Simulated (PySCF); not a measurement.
Ranking problems on computed properties.

All species are isolated and taken at one optimised geometry, non-relativistic unless stated. Electronic properties by PySCF.

The conformers computed, where there is a choice (atom-mapped SMILES and torsion angles):
- `[CH3:1][C:2]#[C:3][P:4]([CH2:5][CH3:6])[c:7]1[cH:8][cH:9][o:10][cH:11]1`: C3–P4–C5–C6 171°, C3–P4–C7–C8 -22°
- `[CH2:1]=[C:2]([C:3]#[C:4][CH3:5])[C:6]([CH3:7])([CH3:8])[CH3:9]`: C1–C2–C6–C7 0°
- `[O:1]=[C:2]([CH2:3][SiH3:4])[SiH2:5][N:6]([SiH3:7])[SiH3:8]`: O1–C2–C3–Si4 -83°, O1–C2–Si5–N6 6°, C2–Si5–N6–Si7 -4°
- `[CH3:1][CH2:2][Si@H:3]([C:4]#[N:5])[SiH2:6][CH:7]([Cl:8])[Cl:9]`: C1–C2–Si3–C4 -58°, C2–Si3–Si6–C7 166°, Si3–Si6–C7–Cl8 177°
- `[CH3:1][CH2:2][S:3][CH2:4][SiH2:5][CH2:6][SiH3:7]`: C1–C2–S3–C4 -102°, C2–S3–C4–Si5 65°, S3–C4–Si5–C6 165°, C4–Si5–C6–Si7 56°
- `[CH3:1][CH:2]=[P:3]1([C:4]([CH3:5])([CH3:6])[CH3:7])[CH:8]=[CH:9]1`: C2–P3–C4–C5 -74°
- `[O:1]=[C:2]1[CH:3]=[CH:4][CH:5]=[C:6]([CH:7]([F:8])[F:9])[SiH+:10]1`: C5–C6–C7–F8 82°

The conformers of `CCCCN[Si@@](C)(N)O`, `CCP1CC(C)=C(C)C1`, `CCC1=C(C)CP(C)C1`, `N[Si@H](CCCO)O[SiH3]` and `O=C([SiH]1SCCS1)C(F)(F)F` aren't listed.

Task: Rank by HOMO–LUMO gap, highest first (PBE0/pcSseg-1 at GFN2-xTB geometries).
A. `C=C(C#CC)C(C)(C)C`
B. `CCP1CC(C)=C(C)C1`
C. `CCC1=C(C)CP(C)C1`
D. `N[Si@H](CCCO)O[SiH3]`
E. `CC#CP(CC)C1=COC=C1`
F. `[SiH3]N([SiH2]C(C[SiH3])=O)[SiH3]`
G. `CCCCN[Si@@](C)(N)O`

Result: D (7.94 eV), G (7.55 eV), B (7.13 eV), C (7.03 eV), E (6.44 eV), A (6.24 eV), F (5.64 eV).

Task: Give the two extremes of that set in kcal/mol.

Result: `O=C(C[SiH3])[SiH2]N([SiH3])[SiH3]`: 130 kcal/mol; `N[Si@H](CCCO)O[SiH3]`: 183 kcal/mol.

Task: Rank by dipole moment, highest first (PBE0/pcSseg-1 at GFN2-xTB geometries).
A. `CC(C(C#CC)=C)(C)C`
B. `C([SiH2]N([SiH3])[SiH3])(C[SiH3])=O`
C. `CCSC[SiH2]C[SiH3]`
D. `CC[Si@H](C#N)[SiH2]C(Cl)Cl`
E. `CC#CP(CC)c1ccoc1`

Result: D (4.17 D), B (3.29 D), E (2.00 D), C (1.43 D), A (0.74 D).

Task: Give the two extremes of that set in atomic units.

Result: `C=C(C#CC)C(C)(C)C`: 0.29 au; `CC[Si@H](C#N)[SiH2]C(Cl)Cl`: 1.64 au.

Task: Rank by HOMO energy, lowest first (PBE0/pcSseg-1 at GFN2-xTB geometries).
A. `CC=P1(C(C)(C)C)C=C1`
B. `C([SiH2][Si@@H](C#N)CC)(Cl)Cl`
C. `CC#CP(CC)c1ccoc1`
D. `C1CS[SiH](S1)C(=O)C(F)(F)F`

Result: B (-8.27 eV), D (-7.43 eV), C (-6.43 eV), A (-4.97 eV).

Task: Rank by smallest rotational constant, lowest first (GFN2-xTB).
A. `CC[Si@H](C#N)[SiH2]C(Cl)Cl`
B. `O=C1C=CC=C(C(F)F)[SiH+]1`
C. `C=C(C#CC)C(C)(C)C`
D. `CC#CP(CC)c1ccoc1`
E. `CC(P1(C=C1)=CC)(C)C`
F. `CCSC[SiH2]C[SiH3]`

Result: A (0.368 GHz), D (0.492 GHz), F (0.544 GHz), B (0.606 GHz), C (0.852 GHz), E (0.910 GHz).

Task: By how much do the two ends of that ranking differ?

Result: By 0.542 GHz, between `CC=P1(C(C)(C)C)C=C1` and `CC[Si@H](C#N)[SiH2]C(Cl)Cl`.

Run times: 12 timed runs behind this (PBE0/pcSseg-1 NMR shielding; inputs of 15 to 25 atoms) needed 27 s to 3 min of wall time each (median 69 s), on one thread of various AMD EPYC, Arm Neoverse and Intel Xeon processors (where recorded). Some hosts were shared, so the times are rough.
